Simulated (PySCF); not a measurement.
PySCF input (CCSD(T)/cc-pVDZ):

```python
from pyscf import gto, scf, mp, cc as ccmod

mol = gto.M(
    atom='''
    Si   -0.00000000   -0.00000000   -1.07550838
    C     0.00000000    0.00000000    0.61639253
    C     0.00000000    0.00000000    1.89312701
    ''',
    basis='cc-pvdz',
    charge=0,
    spin=0,
    verbose=4,
)

mf = scf.RHF(mol)
mf.conv_tol = 1e-10
mf.max_cycle = 100
mf.kernel()
mp2 = mp.MP2(mf, frozen=7).run()
cc = ccmod.CCSD(mf, frozen=7)
cc.max_cycle = 100
cc.kernel()
et = cc.ccsd_t()
print(f'E(CCSD(T)) = {cc.e_tot + et:.9f}')
```

Output:

```
PySCF version 2.14.0

[INPUT] verbose = 4
[INPUT] num. atoms = 3
[INPUT] num. electrons = 26
[INPUT] charge = 0
[INPUT] spin (= nelec alpha-beta = 2S) = 0
[INPUT] symmetry False subgroup None
[INPUT] Mole.unit = angstrom
[INPUT] Symbol           X                Y                Z      unit          X                Y                Z       unit  Magmom
[INPUT]  1 Si     0.000000000000   0.000000000000  -1.075508380000 AA    0.000000000000   0.000000000000  -2.032416282875 Bohr   0.0
[INPUT]  2 C      0.000000000000   0.000000000000   0.616392530000 AA    0.000000000000   0.000000000000   1.164813066928 Bohr   0.0
[INPUT]  3 C      0.000000000000   0.000000000000   1.893127010000 AA    0.000000000000   0.000000000000   3.577491567917 Bohr   0.0

nuclear repulsion = 56.1674314449241
number of shells = 15
number of NR pGTOs = 93
number of NR cGTOs = 46
basis = cc-pvdz
ecp = {}

******** <class 'pyscf.scf.hf.RHF'> ********
method = RHF
initial guess = minao
damping factor = 0
level_shift factor = 0
DIIS = <class 'pyscf.scf.diis.CDIIS'>
diis_start_cycle = 1
diis_space = 8
diis_damp = 0
SCF conv_tol = 1e-10
SCF conv_tol_grad = None
SCF max_cycles = 100
direct_scf = True
direct_scf_tol = 1e-13
Set gradient conv threshold to 1e-05
Initial guess from minao.
init E= -364.67613026275
  HOMO = -0.226882341057196  LUMO = -0.0599330308258849  gap/eV = 4.54292
cycle= 1 E= -364.455570735796  delta_E= 0.221  |g|= 0.312  |ddm|= 1.93
  HOMO = -0.354780840220816  LUMO = -0.0345595596531198  gap/eV = 8.71366
cycle= 2 E= -364.49018862094  delta_E= -0.0346  |g|= 0.193  |ddm|= 0.72
  HOMO = -0.396822203462161  LUMO = -0.0147051649916799  gap/eV = 10.39793
cycle= 3 E= -364.502676589135  delta_E= -0.0125  |g|= 0.0527  |ddm|= 0.217
  HOMO = -0.389458008900616  LUMO = -0.00728262666870335  gap/eV = 10.39952
cycle= 4 E= -364.504140325592  delta_E= -0.00146  |g|= 0.016  |ddm|= 0.0949
  HOMO = -0.38791622789686  LUMO = -0.0070129025105665  gap/eV = 10.36491
cycle= 5 E= -364.50422592364  delta_E= -8.56e-05  |g|= 0.00428  |ddm|= 0.0238
  HOMO = -0.389236402999751  LUMO = -0.00784212261218901  gap/eV = 10.37827
cycle= 6 E= -364.504236314705  delta_E= -1.04e-05  |g|= 0.00153  |ddm|= 0.00758
  HOMO = -0.389088866511928  LUMO = -0.00764129196270545  gap/eV = 10.37972
cycle= 7 E= -364.504237269986  delta_E= -9.55e-07  |g|= 0.000223  |ddm|= 0.00319
  HOMO = -0.389106625454883  LUMO = -0.00761352275422075  gap/eV = 10.38096
cycle= 8 E= -364.504237290888  delta_E= -2.09e-08  |g|= 1.82e-05  |ddm|= 0.000424
  HOMO = -0.389106577495565  LUMO = -0.00761397636385265  gap/eV = 10.38094
cycle= 9 E= -364.504237291062  delta_E= -1.75e-10  |g|= 2.06e-06  |ddm|= 4.23e-05
  HOMO = -0.389107265309987  LUMO = -0.00761429507335178  gap/eV = 10.38095
cycle= 10 E= -364.504237291064  delta_E= -1.71e-12  |g|= 4.35e-07  |ddm|= 8.85e-06
  HOMO = -0.389107276246274  LUMO = -0.00761425521368265  gap/eV = 10.38095
Extra cycle  E= -364.504237291063  delta_E= 9.09e-13  |g|= 1.83e-07  |ddm|= 1.93e-06
converged SCF energy = -364.504237291063

******** <class 'pyscf.mp.mp2.RMP2'> ********
nocc = 6, nmo = 39
frozen orbitals 7
E(RMP2) = -364.806758062149  E_corr = -0.302520771085371
E(SCS-RMP2) = -364.801790734425  E_corr = -0.297553443362234
E_corr(same-spin) = -0.0755440176233211
E_corr(oppo-spin) = -0.22697675346205

******** <class 'pyscf.cc.ccsd.CCSD'> ********
CC2 = 0
CCSD nocc = 6, nmo = 39
frozen orbitals 7
max_cycle = 100
direct = 0
conv_tol = 1e-07
conv_tol_normt = 1e-05
diis_space = 6
diis_start_cycle = 0
diis_start_energy_diff = 1e+09
Init t2, MP2 energy = -364.806758066474  E_corr(MP2) -0.302520775410576
Init E_corr(CCSD) = -0.302520775410596
cycle = 1  E_corr(CCSD) = -0.305210176071339  dE = -0.00268940066  norm(t1,t2) = 0.079947
cycle = 2  E_corr(CCSD) = -0.320884658672946  dE = -0.0156744826  norm(t1,t2) = 0.0310212
cycle = 3  E_corr(CCSD) = -0.320805304924474  dE = 7.93537485e-05  norm(t1,t2) = 0.0143414
cycle = 4  E_corr(CCSD) = -0.323401992052331  dE = -0.00259668713  norm(t1,t2) = 0.00616604
cycle = 5  E_corr(CCSD) = -0.323493652373363  dE = -9.1660321e-05  norm(t1,t2) = 0.00121613
cycle = 6  E_corr(CCSD) = -0.323406056872642  dE = 8.75955007e-05  norm(t1,t2) = 0.000515484
cycle = 7  E_corr(CCSD) = -0.323385347531738  dE = 2.07093409e-05  norm(t1,t2) = 0.000165499
cycle = 8  E_corr(CCSD) = -0.323396576772223  dE = -1.12292405e-05  norm(t1,t2) = 6.28392e-05
cycle = 9  E_corr(CCSD) = -0.323394919345925  dE = 1.6574263e-06  norm(t1,t2) = 2.32759e-05
cycle = 10  E_corr(CCSD) = -0.323395500955865  dE = -5.8160994e-07  norm(t1,t2) = 7.1685e-06
cycle = 11  E_corr(CCSD) = -0.323395244904494  dE = 2.56051372e-07  norm(t1,t2) = 2.82057e-06
cycle = 12  E_corr(CCSD) = -0.323395220458053  dE = 2.44464407e-08  norm(t1,t2) = 1.36843e-06
CCSD converged
E(CCSD) = -364.8276325115212  E_corr = -0.3233952204580531
CCSD(T) correction = -0.0215386623820727
E(CCSD(T)) = -364.849171174
```
